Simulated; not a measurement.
Polarisabilities and homonuclear dispersion coefficients (atomic units). Code: a radial shooting solver on a logarithmic mesh with Libxc functionals. Model: non-relativistic Kohn-Sham, exchange-only LDA, spin-polarised, spherical densities, point nucleus; open shells are filled with parallel spins first (spin-orbit coupling, left out, can overturn this in heavy ions). Response by self-consistent Sternheimer equations with the Hartree and adiabatic exchange-only LDA kernel. For heavy and open-shell atoms this level of theory can miss by tens of per cent. "Uncoupled" leaves out the induced potential. Quadrupole and octupole values are given only where no p, d or f shell is open. The Sternheimer factor gamma scales a distant field gradient at the nucleus by 1 - gamma.

species,configuration,alpha1 (bohr^3),"alpha1, uncoupled",alpha2 (bohr^5),alpha3 (bohr^7),C6,C8,Sternheimer gamma,recommended alpha1
Cl,[Ne] 3s2 3p5,17.01,25.60,-,-,110.0,-,-,14.6 +/- 0.1
O,[He] 2s2 2p4,6.689,7.984,-,-,20.45,-,-,5.3 +/- 0.2
Bk,[Rn] 5f9 7s2,256.0,526.0,-,-,4753,-,-,125 +/- 25
Mn2+,[Ar] 3d5,4.370,5.330,-,-,13.01,-,-,-
Fr,[Rn] 7s1,569.1,726.3,25740,1048000,11470,2678000,27.5,317.8 +/- 2.4
Sm+,[Xe] 4f6 6s1,104.6,146.8,-,-,991.6,-,-,-
Hs+,[Rn] 5f14 6d5 7s2,61.48,127.4,-,-,666.4,-,-,-

Recommended values: Schwerdtfeger and Nagle, table of static dipole polarisabilities (2023 update), measured or computed.

Beside tabulated values, note that relativity, absent from the non-relativistic runs, is large for the heavy elements.

Run times: 7 timed runs behind this took 0.22 to 2 s of wall time each (median 1.2 s), on one thread (processor not recorded).
